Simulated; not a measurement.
Reactions of `[SiH3][SiH]1[CH2][AlH]1`.

Isolated molecules relaxed with PBE0-D4/def2-TZVP; ΔE leaves out vibrations. CCSD(T)/CBS adds triple-zeta CCSD(T) − MP2 to the extrapolated MP2 energy (def2 sets, frozen cores). This one scheme is used for every species. Double bonds are as drawn, so ΔE can hold a change between cis and trans. Functionals use def2-TZVPP. Elements past krypton have def2 core potentials. For I outer-core shells are correlated without core-valence functions, which leaves a few kJ/mol of doubt a bond. One conformer a species, not always the lowest.

```csv
reaction,ωB97X-V (eV),r2SCAN-D4 (eV)
`[SiH3][SiH]1[CH2][AlH]1` + `C/C=N/CF` → `F[Si]1([SiH3])[CH2][AlH]1` + `C/C=N/C`,-1.90,-1.94
`[SiH3][SiH]1[CH2][AlH]1` + `CNCF` → `CN([SiH3])CF` + `[CH2]1[AlH][SiH2]1`,-0.25,-0.17
`[SiH3][SiH]1[CH2][AlH]1` + H₂ → `[CH2]1[AlH][SiH2]1` + SiH₄,-0.09,0.03
`[SiH3][SiH]1[CH2][AlH]1` + `OC(S)S` → `OC(S)S[SiH3]` + `[CH2]1[AlH][SiH2]1`,-0.44,-0.41
`[SiH3][SiH]1[CH2][AlH]1` + `F[SiH3]` → `F[SiH]1[CH2][AlH]1` + disilane,0.10,0.11
`[SiH3][SiH]1[CH2][AlH]1` + `BS[SiH2]C` → `C[SiH2][SiH]1[CH2][AlH]1` + `BS[SiH3]`,0.08,0.09
`[SiH3][SiH]1[CH2][AlH]1` + `CB([SiH3])Cl` → `Cl[SiH]1[CH2][AlH]1` + `CB([SiH3])[SiH3]`,0.36,0.40
`[SiH3][SiH]1[CH2][AlH]1` + `CC1=C(I)C1` → `C[SiH2][SiH]1[CH2][AlH]1` + `IC1=CC1`,-0.11,-0.12
`[SiH3][SiH]1[CH2][AlH]1` + H₂O → `O[SiH]1[CH2][AlH]1` + SiH₄,-0.72,-0.68
`[SiH3][SiH]1[CH2][AlH]1` + H–F → `F[SiH]1[CH2][AlH]1` + SiH₄,-1.21,-1.16
```

(1) Give the CCSD(T)/CBS values in the same order. (An estimate is asked.)

Largest T1 diagnostic: 0.014, for `BS[SiH3]`.

Results:

(1) Computed: -2.00, -0.25, -0.04, -0.44, 0.15, 0.08, 0.37, -0.15, -0.66, -1.14 eV.

Wall-clock times of runs on species here (2 to 14 atoms): PBE0-D4/def2-TZVPP single point (25 runs), 0.05 to 6.5 s each on 2 to 4 threads, plus one NVIDIA H100 GPU for one of the runs; PBE0-D4/def2-TZVP vibrational analysis (21 runs), 0.15 s to 7.9 min each on 2 to 4 threads, plus one NVIDIA H100 GPU for one of the runs. They ran on various AMD EPYC, Arm Neoverse and Intel Xeon processors (where recorded). Some hosts and some GPUs were shared, so the times are rough. The program was a development build.
